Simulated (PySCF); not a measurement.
## TiGeH6O7

The system: TiGeH6O7, a molecule; neutral, singlet. The structure, one conformer, was relaxed in the gas phase by PBE0-D3(BJ)/def2-SVP. No frequency run checks that it is a minimum.

SMILES: [OH][Ti]([OH])([OH])[O][Ge]([OH])([OH])[OH]

```xyz
15

O     1.582   -1.322    0.698
Ge    1.379    0.434    0.547
O     2.488    1.194    1.663
O     1.659    1.026   -1.076
O    -0.332    0.629    0.917
Ti   -1.543   -0.206   -0.124
O    -1.117   -1.913    0.043
O    -1.045    0.351   -1.790
O    -3.238    0.143    0.281
H     2.465   -1.634    0.475
H     2.606    2.131    1.468
H     0.833    0.902   -1.585
H    -0.203   -2.131    0.307
H    -1.593    0.744   -2.475
H    -3.952   -0.375    0.664
```
Atom numbers follow the order of the file, from 1.

Shieldings: GIAO PBE0/pcSseg-1. Shifts are against computed references at the same level: H TMS (σ 31.27 ppm). Core levels by delta-SCF with SCAN, pcX-2 on the ionised atom and pcseg-1 elsewhere, spin-free X2C; from the vacuum level, for chosen atoms.

Task: Give the NMR and core-level values of the distinct atoms.

Result: 
```
atoms    bonded to  σ (ppm)  δ (ppm)  core level (eV)
   O1   1 Ge + 1 H    287.5        -        1s 538.73
  Ge2          4 O   1356.3        -                -
   O3   1 Ge + 1 H    295.3        -        1s 538.75
   O4   1 Ge + 1 H    278.7        -        1s 538.03
   O5  1 Ge + 1 Ti    -70.9        -        1s 537.18
  Ti6          4 O   -231.3        -                -
   O7   1 Ti + 1 H    -90.4        -        1s 537.53
   O8   1 Ti + 1 H     72.4        -                -
   O9   1 Ti + 1 H      1.7        -                -
  H10          1 O    29.42     1.85                -
  H11          1 O    29.78     1.48                -
  H12          1 O    25.63     5.64                -
  H13          1 O    19.58    11.69                -
  H14          1 O    25.71     5.55                -
  H15          1 O    24.22     7.05                -
```

Values are those of this one static structure; atoms that internal rotation interchanges would show their mean in an NMR spectrum.

Task: Which of O1, O3, O4, O5, O7 holds its core electrons tightest, and by how much against the loosest?

Result: O3 (bonded to 1 Ge + 1 H), by 1.57 eV over O5 (bonded to 1 Ge + 1 Ti).

Task: By CAM-B3LYP/def2-SVPD (TDDFT singlets, Tamm-Dancoff triplets, ionisation by delta-SCF), where does absorption start, and what does vertical ionisation take?

Result: The lowest singlet lies at 5.73 eV (f 0.008), the strongest of the first 6 at 6.05 eV (f 0.009), the lowest triplet at 5.50 eV; vertical ionisation takes 11.19 eV.

Shieldings and excitations lack spin-orbit coupling, which matters at and next to atoms heavier than Zn.

Time and hardware: 3 timed runs behind this (inputs of 15 atoms) took 74 s to 15 min of wall time each, on one thread of Arm Neoverse V2. Of these: PBE0/pcSseg-1 NMR shielding, 74 s; TDDFT CAM-B3LYP/def2-SVPD, 15 min. This isn't a like-for-like benchmark. The hosts were shared, so the times are rough.
